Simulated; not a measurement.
Reactions of CH$_{5}$SSb, SMILES `C[S][SbH2]`.

Program: an electronic-structure code. Geometries: PBE0-D4/def2-TZVP. ΔE: electronic, gas phase. CBS: MP2 limit from def2 TZ/QZ plus the TZ coupled-cluster correction, frozen cores. This one scheme is used for every species. Elements past krypton have def2 core potentials. For Ge, Sb outer-core shells are correlated without core-valence functions, which leaves a few kJ/mol of doubt a bond. Scalar relativity is left out up to krypton. Each species was taken in one conformer, which may not be the lowest.

Q: Order these by ΔE at CCSD(T)/CBS, lowest first. (Estimate.)
A. `C[S][SbH2]` + `C[SiH](O)S` → `C[SiH](O)[SbH2]` + `CSS`
B. `C[S][SbH2]` + `C#CO` → `C#C[O][SbH2]` + CH₃SH
C. `C[S][SbH2]` + `CCN` → `CC[NH][SbH2]` + CH₃SH
D. `C[S][SbH2]` + `N[SiH2][GeH3]` → `N[SiH2][SbH2]` + `C[S][GeH3]`

A: D (-4.6 kcal/mol), B (+6.1 kcal/mol), C (+13.8 kcal/mol), A (+27.3 kcal/mol).

Largest T1 diagnostic: 0.015, for `C#C[O][SbH2]`.

Wall times of runs on species here: PBE0-D4/def2-TZVP vibrational analysis (10 runs), 7.5 s to 2.5 min each. They ran on 2 to 4 threads of various AMD EPYC, Arm Neoverse and Intel Xeon processors (where recorded). Some shared hosts; development build.
